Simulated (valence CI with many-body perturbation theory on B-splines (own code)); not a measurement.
Results of a calculation; reference values are marked as such.
# Sg⁸⁵⁺: input, log and results

Level of theory: valence CI with perturbative core correlation (CI+MBPT): three valence electrons over a frozen Dirac-Fock core [Ar], a basis of 9 s, 9 p, 10 d, 8 f, 5 g, 3 h, 1 i functions for each j, with the one-electron correlation potential Σ1 (screened to all orders), the two-electron term Σ2, the three-electron term Σ3, Breit, model QED; selected single and double excitations, second order for the rest (own B-spline code, finite nucleus).

Command, and the settings that its task file holds:

```sh
python run_cv.py task.json out
```

```
atom Sg  Z=106  mass_number=269  rms_radius_fm=5.9666
core [Ar]
valence 3d3
avg = 1
basis = L
breit = 1
cap = 40000
capref = 1200
cscale = 1
de = 0.0
dress = 0
eps = 2e-08
h = 0.27
hh = 1
l2 = 3
lcore = 6
maxit = 60
n2 = 5
natural = 1
nlev = 60
nno = [6, 6, 7, 6, 4, 3, 1]
nroot = 26
nsp = [3, 3, 3, 2, 1, 0, 0]
pt2 = 1
qed = 1
rpa = 1
s1 = 1
s2 = 1
s3 = 1
screen = 1
tol = 2e-05
```

It took 29 s on 1 thread of Intel(R) Xeon(R) Platinum 8488C (Sapphire Rapids), on a shared host.

Log. The first blocks belong to the next ion, which gives the ionisation energy. Fields: 2J, parity (1 odd), roots, reference size, generating configurations, candidates as configurations/state functions, variational space P, stored matrix elements, Davidson steps; e2 is the range of second-order energies in hartree. The first line gives the box (bohr), its intervals, the orbitals and the steps of their self-consistent field. Window is the range of levels sought, series limit the energy at which the first omitted orbital would enter, core excitation an estimate of the first excitation out of the core, left out the lowest levels not solved, and shifts from estimates the range by which levels moved from their first estimate, all in cm⁻¹.

```
rmax 1.3 intervals 53 orbitals 81 references ['3d3', '3d2 4s', '3d2 4p'] scf 2 t 0.9
2J=4 par=0 roots 2 ref 48 generators 2 cand 1136/1136 P 860/860 nnz 0 it 0
2J=4 par=0 roots 2 ref 48 generators 2 cand 324/324 P 1028/1028 nnz 0 it 0
   second order: generators 3 cand 156/156 e2 -0.00000 -0.00000
2J=0 par=0 roots 2 ref 19 generators 2 cand 342/342 P 341/341 nnz 0 it 0
2J=0 par=0 roots 2 ref 19 generators 2 cand 20/20 P 357/357 nnz 0 it 0
   second order: generators 2 cand 4/4 e2 -0.00000 -0.00000
reference levels 673, estimated 7, window 3056700 1/cm; series limit 76773167, core excitation 3820874
2J=3 par=0 roots 2 ref 71 generators 2 cand 2075/5086 P 1486/3760 nnz 4e+06 it 4
2J=3 par=0 roots 2 ref 71 generators 3 cand 1583/3802 P 1945/5013 nnz 6.7e+06 it 4
   second order: generators 3 cand 1124/2549 e2 -0.00001 -0.00000
2J=5 par=0 roots 2 ref 79 generators 2 cand 2409/6858 P 1488/4499 nnz 5.4e+06 it 4
2J=5 par=0 roots 2 ref 79 generators 3 cand 1749/4938 P 2006/6087 nnz 9.8e+06 it 3
   second order: generators 3 cand 1231/3350 e2 -0.00001 -0.00001
2J=9 par=0 roots 1 ref 49 generators 1 cand 2042/6111 P 1343/3976 nnz 4.4e+06 it 4
2J=9 par=0 roots 1 ref 49 generators 2 cand 1599/4683 P 1753/5281 nnz 7.6e+06 it 4
   second order: generators 2 cand 1189/3378 e2 -0.00001 -0.00001
2J=7 par=0 roots 1 ref 66 generators 2 cand 2324/7109 P 1455/4337 nnz 5.2e+06 it 4
2J=7 par=0 roots 1 ref 66 generators 2 cand 1737/5338 P 1939/5951 nnz 9.5e+06 it 4
   second order: generators 2 cand 1253/3724 e2 -0.00001 -0.00001
2J=1 par=0 roots 1 ref 43 generators 1 cand 1668/2679 P 1383/2245 nnz 0 it 4
2J=1 par=0 roots 1 ref 43 generators 1 cand 1243/1971 P 1754/2905 nnz 2.3e+06 it 4
   second order: generators 2 cand 872/1311 e2 -0.00001 -0.00001
left out: unestimated 6265386, estimated none, shifts from estimates 0 to 0
operators 1.8
```

The Davidson iterations converged.

No measured spectrum was set against this ion. As an estimate, large intervals hold to a few tenths of a per cent, small ones and those within an open d or f shell to about a per cent. The list stops below the first excitations out of the core. Only levels of the ground parity were solved; by the run's estimate the other parity begins above the list, which can be wrong where configurations are misplaced.

- Valence energy: -1407.904 hartree
- Ionisation energy: 12539 eV (NIST: 12540 ± 220 eV (theoretical))
- Reference configurations for the orbitals: 3d3, 3d2 4s, 3d2 4p
- Radial orbitals: 81
- Box radius: 1.333 bohr
- Largest variational space: 6087
- Lowest levels: (3d3/2^3) J=3/2 0.0 cm⁻¹

Levels are named by their leading jj configuration (3d3/2^4 stands for four electrons in 3d with j = 3/2), which in mixed levels can hold well under half, so a name can repeat and another be missing.
